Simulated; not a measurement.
The gradient vanishes at this geometry of Ti(OH)3.

```xyz
7

Ti     0.0861    -0.0834     0.0622
O      1.7443    -0.4455    -0.6011
H      2.2934    -0.2059    -1.3601
O     -0.3260    -0.9267     1.6242
H     -1.0632    -0.9847     2.2473
O     -1.0604     1.0257    -0.7641
H     -1.6742     1.6205    -1.2084
```
Charge 0, spin multiplicity 2.

Task: Is this stationary point a minimum or a saddle point for PBE/def2-TZVP, unrestricted as run? Give the evidence from the Hessian.

Result: Minimum. Modes (cm⁻¹): 90, 97, 168, 190, 303, 319, 326, 346, 361, 656, 762, 774, 3798, 3802, 3841. Another start of this set ends 0.70 kcal/mol lower at this level (same bonds; that end against this one: sorted bond angles differing by up to 39°; C3h). At this point <S²> = 0.75. The multiplicity was held at 2, as expected for d¹ Ti(III); other spin states were not compared.
